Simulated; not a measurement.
Task: Spin polarisation of the 5d1 shell in Hf3+. Start: [Xe] 4f14 5d(up 0.5, down 0.5); electrons of 5d are moved from spin down to spin up, other shells keep equal spins. Calculated with a radial shooting solver on a logarithmic mesh with Libxc functionals: scalar-relativistic Kohn-Sham, r2SCAN, spin-polarised, spherical densities, finite nucleus; meta-GGA in the generalised Kohn-Sham scheme; Fermi nuclear charge, rms radius of each element as measured or else 0.836 A^(1/3) + 0.57 fm. Estimate the energy gained and the exchange splitting at a moment of 1 Bohr magnetons.

Result: At moment 1 the spin-polarisation energy is -0.327 eV and the 5d exchange splitting 1.378 eV, that is 1.378 eV per Bohr magneton; E = -I m^2/4 would give I = 1.309 eV.

Time and hardware: of two timed runs behind this, the shorter took 0.32 s of wall time and the longer 0.34 s, on one thread (processor not recorded).
